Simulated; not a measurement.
Reactions of BGeH₆P, SMILES `[BH2][GeH2][PH2]`.

Isolated molecules relaxed with PBE0-D4/def2-TZVP; ΔE leaves out vibrations. CBS: MP2 limit from def2 TZ/QZ plus the TZ coupled-cluster correction, frozen cores. This one scheme is used for every species, atoms too. DFT in def2-TZVPP. No spin–orbit coupling; open shells (•) take unrestricted orbitals. Spin–orbit coupling would lower the free atoms: a little for B; clearly for Ge. For Br, Ge outer-core shells are correlated without core-valence functions, so the limit isn't a true one: a few kJ/mol of doubt a bond, and 10 to 20 or more in all where bonds break to atoms. Scalar relativity is left out up to krypton. One conformer a species, not always the lowest.

```tsv
reaction	r2SCAN-D4 (eV)
`[BH2][GeH2][PH2]` + HBr → `[BH2][GeH2][Br]` + PH₃	-0.57
`[BH2][GeH2][PH2]` + H₂O → `[BH2][GeH2][OH]` + PH₃	0.09
`[BH2][GeH2][PH2]` + H₂S → `[PH2][GeH2][SH]` + BH₃	-0.53
`[BH2][GeH2][PH2]` + `C[SiH3]` → `[SiH3][CH2][GeH2][PH2]` + BH₃	0.11
`[BH2][GeH2][PH2]` + H–F → `[BH2][GeH2][F]` + PH₃	-0.31
`[BH2][GeH2][PH2]` + `CC=N` → `[BH2][GeH2][C](C)=N` + PH₃	0.44
`[BH2][GeH2][PH2]` + CH₃OH → `[BH2][GeH2][O]C` + PH₃	0.05
`[BH2][GeH2][PH2]` + `C[SiH3]` → `C[SiH2][GeH2][PH2]` + BH₃	-0.22
`[BH2][GeH2][PH2]` + disilane → `[BH2][GeH2][SiH2][SiH3]` + PH₃	-0.06
`[BH2][GeH2][PH2]` → B• + Ge• + 6 H• + P•	26.07
```

Q: Give the CCSD(T)/CBS values in the same order. (Estimate.)

A: Computed: -0.58, 0.11, -0.52, 0.02, -0.24, 0.42, 0.04, -0.24, -0.06, 25.93 eV.

Largest T1 diagnostic: 0.014, for B•.

Wall times of runs on species here (2 to 13 atoms): PBE0-D4/def2-TZVPP single point (20 runs), 0.15 to 17 s each on 2 to 4 threads, plus one NVIDIA H100 GPU for one of the runs; PBE0-D4/def2-TZVP vibrational analysis (16 runs), 0.8 s to 3 min each on 2 to 4 threads. They ran on various AMD EPYC, Arm Neoverse and Intel Xeon processors (where recorded). Some hosts and some GPUs were shared with other jobs. The program was a development build.
